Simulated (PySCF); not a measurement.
PySCF input for B(H)2(F)(AsH3) (AsBFH₅), SMILES BF.[AsH3] (of its parts, which are bonded in the computed structure), neutral, multiplicity 1, TDA-PBE0/def2-SVPD. Coordinates come from a B3LYP-D3(BJ)/def2-SVP optimisation.

```python
import numpy as np
from pyscf import gto, scf, dft, tdscf

mol = gto.M(
    atom='''
    B     0.66554510   -1.68177600    0.00000000
    H     1.23481980   -1.54452216    1.05971947
    H     1.23481981   -1.54452216   -1.05971946
    F    -0.49836811   -2.34503521   -0.00000000
    As   -0.02932622    0.83965016   -0.00000000
    H    -0.75981613    1.56260724   -1.12441760
    H    -0.75981613    1.56260724    1.12441760
    H     1.17534542    1.76957155    0.00000001
    ''',
    basis='def2-SVPD',
    charge=0,
    spin=0,
    symmetry=True,
    max_memory=1600,
    verbose=4,
)
mf = dft.RKS(mol, xc='pbe0').density_fit(auxbasis='def2-universal-jkfit')
mf.grids.level = 3
mf.conv_tol = 1e-9
mf.max_cycle = 100
mf.kernel()
mf.grids = dft.Grids(mol).set(level=1).build(with_non0tab=True)  # coarser grid for the response kernel
td = tdscf.TDA(mf)
td.singlet = True
td.nstates = 10
td.conv_tol = 1e-4
td.kernel(x0=td.get_init_guess(mf, 15))
td.analyze()
tt = tdscf.TDA(mf)
tt.singlet = False
tt.nstates = 4
tt.conv_tol = 1e-4
tt.kernel(x0=tt.get_init_guess(mf, 9))
tt.analyze(verbose=3)
```

Log of the run:

```
PySCF version 2.14.0

[INPUT] verbose = 4
[INPUT] num. atoms = 8
[INPUT] num. electrons = 52
[INPUT] charge = 0
[INPUT] spin (= nelec alpha-beta = 2S) = 0
[INPUT] symmetry True subgroup None
[INPUT] Mole.unit = angstrom
[INPUT] Symbol           X                Y                Z      unit          X                Y                Z       unit  Magmom
[INPUT]  1 B      0.665545100000  -1.681776000000   0.000000000000 AA    1.257697962546  -3.178096042867   0.000000000000 Bohr   0.0
[INPUT]  2 H      1.234819800000  -1.544522160000   1.059719470000 AA    2.333471235190  -2.918723875722   2.002579567169 Bohr   0.0
[INPUT]  3 H      1.234819810000  -1.544522160000  -1.059719460000 AA    2.333471254087  -2.918723875722  -2.002579548272 Bohr   0.0
[INPUT]  4 F     -0.498368110000  -2.345035210000   0.000000000000 AA   -0.941779237117  -4.431474299362   0.000000000000 Bohr   0.0
[INPUT]  5 As    -0.029326220000   0.839650160000   0.000000000000 AA   -0.055418524069   1.586708842847   0.000000000000 Bohr   0.0
[INPUT]  6 H     -0.759816130000   1.562607240000  -1.124417600000 AA   -1.435844390727   2.952899723863  -2.124841313641 Bohr   0.0
[INPUT]  7 H     -0.759816130000   1.562607240000   1.124417600000 AA   -1.435844390727   2.952899723863   2.124841313641 Bohr   0.0
[INPUT]  8 H      1.175345420000   1.769571550000   0.000000010000 AA    2.221080945562   3.344005587322   0.000000018897 Bohr   0.0

nuclear repulsion = 162.550221221611
point group symmetry = Cs
symmetry origin: [7.26817713e-10 3.63408886e-09 7.26817746e-10]
symmetry axis x: [ 1.00000000e+00 -1.04565392e-09  2.55308502e-09]
symmetry axis y: [-1.04565392e-09 -1.00000000e+00 -2.37115461e-11]
symmetry axis z: [-2.55308502e-09 -2.37115058e-11  1.00000000e+00]
num. orbitals of irrep A' = 78
num. orbitals of irrep A" = 43
number of shells = 51
number of NR pGTOs = 193
number of NR cGTOs = 121
basis = def2-SVPD
ecp = {}


******** <class 'pyscf.df.df_jk.DFSymAdaptedRKS'> ********
method = DFSymAdaptedRKS
initial guess = minao
damping factor = 0
level_shift factor = 0
DIIS = <class 'pyscf.scf.diis.CDIIS'>
diis_start_cycle = 1
diis_space = 8
diis_damp = 0
SCF conv_tol = 1e-09
SCF conv_tol_grad = None
SCF max_cycles = 100
direct_scf = False
XC library pyscf.dft.libxc version 7.1.2
    S. Lehtola, C. Steigemann, M. J. T. Oliveira, and M. A. L. Marques,  SoftwareX 7, 1–5 (2018)
XC functionals = pbe0
    C. Adamo and V. Barone,  J. Chem. Phys. 110, 6158 (1999)
    M. Ernzerhof and G. E. Scuseria,  J. Chem. Phys. 110, 5029 (1999)
radial grids:
    Treutler-Ahlrichs [JCP 102, 346 (1995); DOI:10.1063/1.469408] (M4) radial grids

becke partition: Becke, JCP 88, 2547 (1988); DOI:10.1063/1.454033
pruning grids: <function nwchem_prune>
grids dens level: 3
symmetrized grids: True
atomic radii adjust function: <function treutler_atomic_radii_adjust>
small_rho_cutoff = 0
Freeze 0 electrons in irreps []
    52 free electrons in irreps A' A"
Set gradient conv threshold to 3.16228e-05
Initial guess from minao.
tot grids = 97776
******** <class 'pyscf.df.df.DF'> ********
auxbasis = def2-universal-jkfit
init E= -2361.91637303592
HOMO (A') = -0.310804230733912  LUMO (A') = -0.0686308632734005  gap/eV = 6.58987
cycle= 1 E= -2362.77839715403  delta_E= -0.862  |g|= 0.438  |ddm|= 2.92
HOMO (A") = -0.255171855603898  LUMO (A') = -0.0167140133489214  gap/eV = 6.48877
cycle= 2 E= -2362.74343399501  delta_E= 0.035  |g|= 0.658  |ddm|=    1
HOMO (A') = -0.301604555021016  LUMO (A') = -0.016168943319951  gap/eV = 7.76710
cycle= 3 E= -2362.81170861172  delta_E= -0.0683  |g|= 0.054  |ddm|= 0.534
HOMO (A') = -0.303228441203288  LUMO (A') = -0.0184316298230631  gap/eV = 7.74972
cycle= 4 E= -2362.81218146548  delta_E= -0.000473  |g|= 0.0149  |ddm|= 0.0643
HOMO (A') = -0.303262603948606  LUMO (A') = -0.0179096941472281  gap/eV = 7.76485
cycle= 5 E= -2362.81221514891  delta_E= -3.37e-05  |g|= 0.00221  |ddm|= 0.0237
HOMO (A') = -0.303006994994755  LUMO (A') = -0.0177338904142137  gap/eV = 7.76268
cycle= 6 E= -2362.81221608565  delta_E= -9.37e-07  |g|= 0.000704  |ddm|= 0.00457
HOMO (A') = -0.303131011804116  LUMO (A') = -0.017799440012503  gap/eV = 7.76427
cycle= 7 E= -2362.81221623065  delta_E= -1.45e-07  |g|= 0.000121  |ddm|= 0.00147
HOMO (A') = -0.303119630334215  LUMO (A') = -0.0177853381254081  gap/eV = 7.76434
cycle= 8 E= -2362.8122162348  delta_E= -4.15e-09  |g|= 2.51e-05  |ddm|= 0.000248
HOMO (A') = -0.303118091199343  LUMO (A') = -0.0177867314149358  gap/eV = 7.76426
cycle= 9 E= -2362.81221623503  delta_E= -2.24e-10  |g|= 4.23e-06  |ddm|= 5.16e-05
HOMO (A') = -0.303118694375418  LUMO (A') = -0.0177864351012982  gap/eV = 7.76429
Extra cycle  E= -2362.81221623502  delta_E= 5.46e-12  |g|= 3.26e-06  |ddm|= 1.4e-05
converged SCF energy = -2362.81221623502
tot grids = 30176


******** <class 'pyscf.tdscf.rks.TDA'> for <class 'pyscf.df.df_jk.DFSymAdaptedRKS'> ********
nstates = 10 singlet
deg_eia_thresh = 1.000e-03
wfnsym = None
conv_tol = 0.0001
eigh lindep = 1e-12
eigh level_shift = 0
eigh max_cycle = 100


Excitation energies (eV)
[6.56517364 6.86891234 7.11225848 7.30758183 7.61278058 7.64093322
 7.97541014 8.06187867 8.75819849 9.01006431]

** Singlet excitation energies and oscillator strengths **
Excited State   1:   A"      6.56517 eV    188.85 nm  f=0.0060
      25 -> 27       -0.68103
      25 -> 30       -0.14788
Excited State   2:   A'      6.86891 eV    180.50 nm  f=0.3873
      25 -> 29        0.17813
      26 -> 27        0.66124
      26 -> 30       -0.11415
Excited State   3:   A'      7.11226 eV    174.32 nm  f=0.0712
      26 -> 28       -0.69240
Excited State   4:   A"      7.30758 eV    169.67 nm  f=0.0419
      26 -> 29        0.67765
Excited State   5:   A"      7.61278 eV    162.86 nm  f=0.0023
      25 -> 28        0.68753
      25 -> 30        0.10997
Excited State   6:   A'      7.64093 eV    162.26 nm  f=0.0321
      25 -> 29        0.36603
      26 -> 30        0.59300
Excited State   7:   A'      7.97541 eV    155.46 nm  f=0.4152
      25 -> 29        0.56341
      26 -> 27       -0.19523
      26 -> 30       -0.33674
      26 -> 31        0.11417
Excited State   8:   A"      8.06188 eV    153.79 nm  f=0.0129
      25 -> 27        0.14512
      25 -> 28        0.12078
      25 -> 30       -0.67908
Excited State   9:   A'      8.75820 eV    141.56 nm  f=0.0609
      26 -> 31       -0.63351
      26 -> 32       -0.26940
Excited State  10:   A"      9.01006 eV    137.61 nm  f=0.0157
      25 -> 31        0.69185

** Transition electric dipole moments (AU) **
state          X           Y           Z        Dip. S.      Osc.
  1         0.0000     -0.0000     -0.1939      0.0376      0.0060
  2        -0.6588      1.3666     -0.0000      2.3016      0.3873
  3        -0.2673     -0.5807     -0.0000      0.4086      0.0712
  4         0.0000     -0.0000     -0.4836      0.2338      0.0419
  5        -0.0000      0.0000     -0.1101      0.0121      0.0023
  6         0.0214      0.4137      0.0000      0.1716      0.0321
  7         0.4116     -1.3984     -0.0000      2.1248      0.4152
  8        -0.0000      0.0000     -0.2556      0.0653      0.0129
  9         0.1182     -0.5193     -0.0000      0.2836      0.0609
 10        -0.0000      0.0000     -0.2663      0.0709      0.0157

** Transition velocity dipole moments (imaginary part, AU) **
state          X           Y           Z        Dip. S.      Osc.
  1         0.0000     -0.0000     -0.0380      0.0014      0.0040
  2        -0.0703      0.2755      0.0000      0.0809      0.2135
  3         0.0075     -0.1391      0.0000      0.0194      0.0495
  4        -0.0000     -0.0000     -0.0033      0.0000      0.0000
  5         0.0000     -0.0000      0.0028      0.0000      0.0000
  6        -0.0450      0.0779     -0.0000      0.0081      0.0192
  7         0.0915     -0.3098     -0.0000      0.1043      0.2373
  8         0.0000     -0.0000     -0.0891      0.0079      0.0178
  9         0.0392     -0.1310      0.0000      0.0187      0.0388
 10         0.0000     -0.0000     -0.0524      0.0027      0.0055

** Transition magnetic dipole moments (imaginary part, AU) **
state          X           Y           Z
  1         0.9339      0.3632      0.0000
  2        -0.0000     -0.0000     -0.1403
  3        -0.0000      0.0000      0.0455
  4        -0.3734      0.0245     -0.0000
  5        -0.0426     -0.4033     -0.0000
  6        -0.0000      0.0000     -0.0687
  7        -0.0000      0.0000      0.6075
  8        -0.5053     -0.2561     -0.0000
  9        -0.0000      0.0000     -0.7587
 10         0.1002     -1.2084     -0.0000


******** <class 'pyscf.tdscf.rks.TDA'> for <class 'pyscf.df.df_jk.DFSymAdaptedRKS'> ********
nstates = 4 triplet
deg_eia_thresh = 1.000e-03
wfnsym = None
conv_tol = 0.0001
eigh lindep = 1e-12
eigh level_shift = 0
eigh max_cycle = 100


Excitation energies (eV)
[5.64662939 5.96882341 6.13376109 6.30492924]

** Triplet excitation energies and oscillator strengths **
Excited State   1:   A'      5.64663 eV    219.57 nm  f=0.0000
Excited State   2:   A"      5.96882 eV    207.72 nm  f=0.0000
Excited State   3:   A"      6.13376 eV    202.13 nm  f=0.0000
Excited State   4:   A'      6.30493 eV    196.65 nm  f=0.0000
```

The run converged.

Cost: very roughly 20 core-seconds.
